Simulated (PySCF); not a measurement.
Compound: C6F6.
InChI=1S/C6F6/c7-1-2(8)4(10)6(12)5(11)3(1)9

The calculation used PBE0/pcSseg-1 in PySCF (dipole) on a GFN2-xTB geometry, gas phase.

Masses are those of the commonest isotopes; rigid-rotor values at the optimised geometry. 

Question: Give the principal moments of inertia and the rotational constants in MHz.

Answer: Ia = 492.23, Ib = 492.42, Ic = 984.65 u·Å²; 505379 MHz·u·Å²/I gives A = 1027, B = 1026, C = 513.3 MHz.

Question: Classify the top.

Answer: An oblate symmetric top, as the point group D6h requires two equal moments. Ray's parameter κ = (2B − A − C)/(A − C) = 0.998; −1 is the prolate and +1 the oblate limit.

Question: What does the inertial defect say?

Answer: Planar: Δ = Ic − Ia − Ib = 0.00 u·Å². For a rigid frame Δ = −2 Σ m c², so it vanishes when all atoms lie in the ab plane; here none is more than 0.01 Å from it.

The point group D6h allows no dipole (computed: 0.00 D), so a rigid rotor has no electric-dipole lines.

Whether it is a minimum is left open (no frequencies). These are rigid-rotor constants of the computed structure; measured ground-state constants (B0) also hold zero-point vibration.

The PBE0/pcSseg-1 NMR shielding run behind this (12 atoms in its input) took 32 s on one thread (processor not recorded).
